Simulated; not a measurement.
Values are calculated unless marked as measured or tabulated.
All-electron atom: Bk+ in [Rn] 5f8 7s2 (not the ground configuration). Level of theory: Dirac Kohn-Sham, LDA (Slater exchange, Perdew-Wang correlation), spin-unpolarised, spherical densities, finite nucleus; open shells fill j = l - 1/2 first; Fermi nuclear charge, rms radius 5.82 fm (estimated from 0.836 A^(1/3) + 0.57 fm) (a radial shooting solver on a logarithmic mesh with Libxc functionals).

Spin-orbit splittings of the eigenvalues, e(l+1/2) - e(l-1/2), with zeta = 2 splitting/(2l+1) and mean radii in bohr:

| shell | occ. | splitting (eV) | zeta (eV) | <r> j=l-1/2 | <r> j=l+1/2 |
|---|---|---|---|---|---|
| 2p | 6 | 4991 | 3327 | 0.04178 | 0.05271 |
| 3p | 6 | 1166 | 777.1 | 0.1271 | 0.1467 |
| 3d | 10 | 229.3 | 91.71 | 0.1261 | 0.1318 |
| 4p | 6 | 312.3 | 208.2 | 0.2910 | 0.3290 |
| 4d | 10 | 56.34 | 22.54 | 0.3235 | 0.3346 |
| 4f | 14 | 15.33 | 4.381 | 0.3190 | 0.3243 |
| 5p | 6 | 79.10 | 52.73 | 0.6212 | 0.7018 |
| 5d | 10 | 11.79 | 4.717 | 0.7729 | 0.8008 |
| 5f | 8 | 1.553 | 0.4437 | 1.167 | 1.204 |
| 6p | 6 | 12.83 | 8.554 | 1.466 | 1.720 |

Run time: the calculation behind this took 0.27 s of wall time on one thread (processor not recorded).
